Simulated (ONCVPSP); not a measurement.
## u(r) = r·R(r): atom against pseudo-atom (americium)

Columns: radius, all-electron u(r) and pseudo u(r) of the 6s shell (level -57.23 eV) of americium in the configuration [Xe] 4f14 5d10 5f7 6s2 6p6 7s1; PW91, scalar-relativistic, ONCV scheme, ONCVPSP 4.0.1.

| r (bohr) | all-electron | pseudo |
| --- | --- | --- |
| 0.155 | 0.0044 | 0.1129 |
| 0.310 | 0.1622 | 0.2370 |
| 0.465 | -0.5312 | 0.3773 |
| 0.620 | -0.3911 | 0.5293 |
| 0.775 | 0.1657 | 0.6787 |
| 0.930 | 0.6578 | 0.8062 |
| 1.085 | 0.9381 | 0.8931 |
| 1.240 | 1.0293 | 0.9275 |
| 1.395 | 0.9962 | 0.9077 |
| 1.550 | 0.8963 | 0.8416 |
| 1.705 | 0.7694 | 0.7439 |
| 1.860 | 0.6397 | 0.6312 |
| 2.015 | 0.5197 | 0.5181 |
| 2.170 | 0.4151 | 0.4150 |
| 2.325 | 0.3273 | 0.3273 |
| 2.480 | 0.2555 | 0.2555 |
| 2.635 | 0.1979 | 0.1979 |
| 2.790 | 0.1523 | 0.1523 |
| 2.945 | 0.1166 | 0.1166 |
| 3.100 | 0.0889 | 0.0889 |
| 3.255 | 0.0675 | 0.0675 |
| 3.410 | 0.0511 | 0.0511 |
| 3.565 | 0.0386 | 0.0386 |
| 3.720 | 0.0291 | 0.0291 |
| 3.875 | 0.0219 | 0.0219 |
| 4.030 | 0.0164 | 0.0164 |

(1) How many radial nodes do the two functions have?

(2) At about which radius was the pseudo-wave matched?

(3) Where does each function peak?

(4) Is the pseudo-wave norm-conserving?

Answers

(1) The all-electron 6s function has n − l − 1 = 5 (the table is too coarse to show those close to the nucleus); the pseudo-wave has 0, since the states of the same l below it are removed with the core.

(2) 2.25 bohr, where the columns begin to agree (steps of 0.15 bohr).

(3) Outermost all-electron maximum near 1.24 bohr, pseudo maximum near 1.24 bohr (to the table’s step).

(4) Yes: the ONCV scheme keeps the norm inside the radius equal to the all-electron one, which fixes the energy derivative of the logarithmic derivative at the level.

Run time: the ONCVPSP run behind this took 6.8 s (wall time) on one thread (processor not recorded).
